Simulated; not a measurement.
Total energies of Mo(NCO)F5 (MoCNOF5) from the program at LC-ωPBE/def2-TZVPD, gas phase (1 Eh = 27.2114 eV = 2625.5 kJ/mol). The reference geometry is relaxed at PBE-D4/def2-SVP.

```tsv
atom	x (Å)	y (Å)	z (Å)
Mo1	-0.756	0.102	-0.319
N2	1.010	-0.136	0.432
C3	2.131	-0.288	0.902
O4	3.205	-0.434	1.353
F5	-2.447	0.330	-1.041
F6	-1.105	-1.709	-0.158
F7	-0.467	1.921	-0.505
F8	-0.101	-0.176	-2.029
F9	-1.470	0.389	1.364
```

| state | geometry | energy (Eh) |
| --- | --- | --- |
| charge 0 singlet | reference | -735.61721 |
| charge -1 doublet | reference | -735.78055 |
| free Mo atom (septet) | – | -68.11651 |
| free N atom (quartet) | – | -54.56736 |
| free C atom (triplet) | – | -37.82234 |
| free O atom (triplet) | – | -75.05017 |
| free F atom (doublet) | – | -99.71588 |

In the def2 sets Mo takes a core potential; there is no spin–orbit coupling. LC-ωPBE has ω = 0.4 bohr⁻¹.

**Question.** Work out the vertical electron affinity, to the doublet.

**Answer.** E(charge 0 singlet) − E(charge -1 doublet) = -735.61721 − (-735.78055) = 0.16334 Eh = 4.44 eV.

**Question.** What is the binding energy per atom against free atoms?

**Answer.** Atoms: 1 × (-68.11651) + 1 × (-54.56736) + 1 × (-37.82234) + 1 × (-75.05017) + 5 × (-99.71588) = -734.13578 Eh. Binding: -734.13578 − (-735.61721) = 1.48143 Eh = 40.31 eV, or 4.48 eV for each of 9 atoms (no zero-point energy, no counterpoise term).

Run times: of two timed runs behind this (LC-wPBE/def2-TZVPD single point; inputs of 9 atoms), the shorter needed 11 s of wall time and the longer 14 s, on one NVIDIA H100 GPU, with 2 threads of AMD EPYC 7R13. Launch command: `dft run in.yaml --threads 2 --pin off --events-out ev --progress --plain --max-ram 32768MiB --backend cuda --devices 0, --max-vram 18GiB`. The hosts and some GPUs were shared with other jobs. The program was a development build.
